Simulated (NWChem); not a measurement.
```csv
,SMILES,formula,geometry optimised at
A,[CH3][Ag]<-[PH3],CH6AgP,PBE-D3(BJ)/def2-SVP
B,F[SiH2][SeH],SiH3SeF,B3LYP/6-31G* (spherical d)
C,CC(=O)OBCl,C2H4BClO2,PBE0/def2-SVP
D,[Se](OC)Br,CH3BrOSe,PBE-D3(BJ)/def2-SVP
```

Question: Rank by dipole moment, lowest first, as NWChem gives it at PW6B95/def2-SVP; def2 core potentials past Kr. Flexible species stand in one conformer each, which need not be the lowest.

Answer: B (1.22 D), D (1.77 D), C (2.65 D), A (5.49 D)
